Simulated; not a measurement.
Problem. The radon ion Rn6+ is in [Hg]. All-electron calculation, Dirac Kohn-Sham, BLYP, spin-unpolarised, spherical densities, finite nucleus; Fermi nuclear charge, rms radius of each element as measured or else 0.836 A^(1/3) + 0.57 fm. Program: a radial shooting solver on a logarithmic mesh with Libxc functionals. Sub-shells are occupied by j as written (lower j first in brackets). One electron is removed from 6s1/2, 5d5/2, 5p3/2, 5d3/2 in turn, with full relaxation. Which removal costs least, and what does each cost?

Solution. 6s1/2 91.742 eV; 5d5/2 122.86 eV; 5d3/2 127.64 eV; 5p3/2 199.65 eV. The 6s1/2 electron leaves first.

Run times: 5 timed runs behind this took 0.11 s of wall time each, on one thread (processor not recorded).
